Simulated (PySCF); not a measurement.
C₅H₁₅N₂Si, charge +1, singlet, geometry from GFN2-xTB of the parent state (a state made from the parent by changing its charge); PySCF with MP2/def2-SVP.

The PySCF input:
```python
from pyscf import gto, scf, mp

mol = gto.M(
    atom='''
C     2.296184   -1.766060   -0.477634
N     0.919147   -1.411609   -0.348589
Si    0.367123    0.107680   -0.007128
C     0.963232    1.600382   -1.088890
C     0.643553    0.836469    1.787345
N    -1.380046    0.070996   -0.267206
C    -2.138662    1.233041    0.054757
C    -2.048117   -1.128763    0.119652
H     2.366824   -2.788635   -0.879331
H     2.873108   -1.112344   -1.158917
H     2.845069   -1.762582    0.483834
H     2.028396    1.476363   -1.274342
H     0.831702    2.581448   -0.635371
H     0.468779    1.608951   -2.056793
H     1.704254    0.948939    2.007784
H     0.234211    0.153893    2.531060
H     0.174544    1.807507    1.945270
H    -2.348183    1.330691    1.139596
H    -1.603159    2.122027   -0.269085
H    -3.115376    1.210851   -0.457062
H    -2.293170   -1.149886    1.199289
H    -2.993946   -1.245386   -0.433038
H    -1.383623   -1.955479   -0.103926
''',
    basis='def2-svp',
    charge=1,
    spin=0,
    verbose=4,
)

mf = scf.RHF(mol)
mf.kernel()

pt = mp.MP2(mf)
pt.kernel()
print('E(MP2) = %.10f' % pt.e_tot)
mf.analyze()
```

Output, abridged:

```
PySCF version 2.14.0

[INPUT] verbose = 4
[INPUT] num. atoms = 23
[INPUT] num. electrons = 72
[INPUT] charge = 1
[INPUT] spin (= nelec alpha-beta = 2S) = 0
[INPUT] symmetry False subgroup None
[INPUT] Mole.unit = angstrom
[INPUT] Symbol           X                Y                Z      unit          X                Y                Z       unit  Magmom
[...]
nuclear repulsion = 495.621360648702
number of shells = 95
number of NR pGTOs = 309
number of NR cGTOs = 191
basis = def2-svp
ecp = {}

******** <class 'pyscf.scf.hf.RHF'> ********
method = RHF
initial guess = minao
damping factor = 0
level_shift factor = 0
DIIS = <class 'pyscf.scf.diis.CDIIS'>
diis_start_cycle = 1
diis_space = 8
diis_damp = 0
SCF conv_tol = 1e-09
SCF conv_tol_grad = None
SCF max_cycles = 50
direct_scf = True
direct_scf_tol = 1e-13
Set gradient conv threshold to 3.16228e-05
Initial guess from minao.
init E= -596.561205005984
[...]
cycle= 1 E= -594.836853541628  delta_E= 1.72  |g|=  0.9  |ddm|= 4.42
[...]
cycle= 2 E= -594.646185413567  delta_E= 0.191  |g|= 1.45  |ddm|= 2.22
[...]
cycle= 3 E= -595.147288888894  delta_E= -0.501  |g|= 0.222  |ddm|= 1.23
[...]
cycle= 4 E= -595.16338735809  delta_E= -0.0161  |g|= 0.199  |ddm|= 0.336
[...]
cycle= 5 E= -595.173492306822  delta_E= -0.0101  |g|= 0.135  |ddm|= 0.181
[...]
cycle= 6 E= -595.181698102969  delta_E= -0.00821  |g|= 0.105  |ddm|= 0.231
[...]
cycle= 7 E= -595.189868010136  delta_E= -0.00817  |g|= 0.0588  |ddm|= 0.304
[...]
cycle= 8 E= -595.195268478899  delta_E= -0.0054  |g|= 0.0266  |ddm|= 0.397
[...]
cycle= 9 E= -595.195753555388  delta_E= -0.000485  |g|= 0.0149  |ddm|= 0.0547
[...]
cycle= 10 E= -595.196773799257  delta_E= -0.00102  |g|= 0.0125  |ddm|= 0.172
[...]
cycle= 11 E= -595.197123561711  delta_E= -0.00035  |g|= 0.00804  |ddm|= 0.087
[...]
cycle= 12 E= -595.197314042097  delta_E= -0.00019  |g|= 0.00367  |ddm|= 0.0743
[...]
cycle= 13 E= -595.19738960026  delta_E= -7.56e-05  |g|= 0.00326  |ddm|= 0.0728
[...]
cycle= 14 E= -595.197419602703  delta_E= -3e-05  |g|= 0.00606  |ddm|= 0.0219
[...]
cycle= 15 E= -595.197449178731  delta_E= -2.96e-05  |g|= 0.00247  |ddm|= 0.0201
[...]
cycle= 16 E= -595.197467106515  delta_E= -1.79e-05  |g|= 0.000931  |ddm|= 0.018
[...]
cycle= 17 E= -595.197473442799  delta_E= -6.34e-06  |g|= 0.000718  |ddm|= 0.0202
[...]
cycle= 18 E= -595.197474010166  delta_E= -5.67e-07  |g|= 0.000123  |ddm|= 0.00443
[...]
cycle= 19 E= -595.197474036286  delta_E= -2.61e-08  |g|= 6.8e-05  |ddm|= 0.000835
[...]
cycle= 20 E= -595.197474041595  delta_E= -5.31e-09  |g|= 2.01e-05  |ddm|= 0.000343
[...]
cycle= 21 E= -595.197474041974  delta_E= -3.78e-10  |g|= 8.63e-06  |ddm|= 8.37e-05
[...]
Extra cycle  E= -595.197474042053  delta_E= -7.91e-11  |g|= 5.5e-06  |ddm|= 2.15e-05
converged SCF energy = -595.197474042053

******** <class 'pyscf.mp.mp2.RMP2'> ********
nocc = 36, nmo = 191
E(RMP2) = -596.358705649382  E_corr = -1.16123160732923
E(SCS-RMP2) = -596.358336479265  E_corr = -1.16086243721173
E_corr(same-spin) = -0.268402490288483
E_corr(oppo-spin) = -0.892829117040752
E(MP2) = -596.3587056494
**** SCF Summaries ****
Total Energy =                        -595.197474042052932
Nuclear Repulsion Energy =             495.621360648702080
One-electron Energy =                -1786.627618767379772
Two-electron Energy =                  695.808784076624875
Two-electron Coulomb Energy =          760.405711830036807
DFT Exchange-Correlation Energy =      -64.596927753411933
HOMO-LUMO gap [eV] =                     5.396893611566870
**** MO energy ****
[...]
 ** Mulliken pop on meta-lowdin orthogonal AOs  **
 ** Mulliken pop  **
 ** Mulliken atomic charges  **
charge of    0C =     -0.16018
charge of    1N =      0.02669
charge of    2Si =      1.05664
charge of    3C =     -0.46001
charge of    4C =     -0.44155
charge of    5N =     -0.50965
charge of    6C =     -0.11154
charge of    7C =     -0.11635
charge of    8H =      0.14990
charge of    9H =      0.16939
charge of   10H =      0.19701
charge of   11H =      0.09939
charge of   12H =      0.13589
charge of   13H =      0.12737
charge of   14H =      0.11133
charge of   15H =      0.11774
charge of   16H =      0.14469
charge of   17H =      0.06112
charge of   18H =      0.07967
charge of   19H =      0.09582
charge of   20H =      0.05935
charge of   21H =      0.09422
charge of   22H =      0.07307

WARN: System has nonzero charge 1; the dipole moment is origin-dependent.
Location of origin: [0. 0. 0.]

Dipole moment(X, Y, Z, Debye):  6.51922, -2.56094,  0.17953
```
